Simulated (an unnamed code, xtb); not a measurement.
C4H11NSi: 9 structures ranked

9 gas-phase structures of C4H11NSi, from a drawn sample of its isomers (lower ones may exist). Each was relaxed with GFN2-xTB; where two conformers were screened, the lower at r2SCAN-D4/def2-SVP is listed:

A. `C=C[Si@H](N)CC`, a singlet
B. `[H]/N=C/[C@@H](C)C[SiH3]`, a singlet
C. `C[C@@H]1C[Si@@H](C)N1`, a singlet
D. `CN[SiH2]C1CC1`, a singlet
E. `C=CCC[SiH2]N`, a singlet
F. `C/N=C/C[SiH2]C`, a singlet
G. `C[SiH2]NC1CC1`, a singlet
H. `CN([SiH3])C1CC1`, a singlet
I. `[H]/N=C\[C@@H](C)C[SiH3]`, a singlet

**Question.** Which do you expect lowest at r2SCAN-D4/def2-SVP, and how would the others follow?

**Answer.** Calculated order at r2SCAN-D4/def2-SVP: C (0.0), A (2.7), E (10.2), G (13.8), F (16.5), D (19.7), B (25.7), I (26.4), H (29.3) kcal/mol. Less than 1 kcal/mol parts B and I, so the order within that pair means little. CCSD(T)/def2-SVP + ΔMP2/def2-TZVPP after further relaxation puts A lowest instead.

Energies above the lowest of each column, in kcal/mol; the last columns are at B3LYP/def2-SVP geometries and were run for some of them only (a dash: not run or not comparable):

```tsv
structure	GFN2-xTB	HF/STO-3G	r2SCAN-D4/def2-SVP	B3LYP/def2-SVP	CCSD(T)/def2-SVP + ΔMP2/def2-TZVPP
C	2.5	0.0	0.0	0.0	1.9
A	23.7	23.4	2.7	0.1	0.0
E	14.5	32.6	10.2	6.4	8.2
G	6.0	24.1	13.8	13.3	–
F	19.9	25.6	16.5	13.4	–
D	9.9	29.0	19.7	–	–
B	22.6	38.7	25.7	–	–
I	21.6	37.8	26.4	–	–
H	0.0	37.1	29.3	–	–
```

CCSD(T)/def2-SVP + ΔMP2/def2-TZVPP puts A lowest of those it was run on; GFN2-xTB picks H, HF/STO-3G picks C, r2SCAN-D4/def2-SVP picks C. CCSD(T)/def2-SVP + ΔMP2/def2-TZVPP orders those it was run on as A (0.0), C (1.9), E (8.2) kcal/mol. Some further structures that were screened fall inside this span and aren't listed. Flexible structures stand in one conformer each, not always the lowest. Frequencies (GFN2-xTB) were run for A, C, E alone. ΔMP2 is the change of the MP2 energy from the smaller to the larger basis.

Over these structures GFN2-xTB departs from r2SCAN-D4/def2-SVP by 9.3 kcal/mol on average once a common shift is removed. The r2SCAN-D4/def2-SVP energy: about 2 s on a shared host (unnamed code).

Hardware used for the timed runs behind this: 4 threads of Arm Neoverse V1. The machines were shared with other jobs. The unnamed code was a development build.
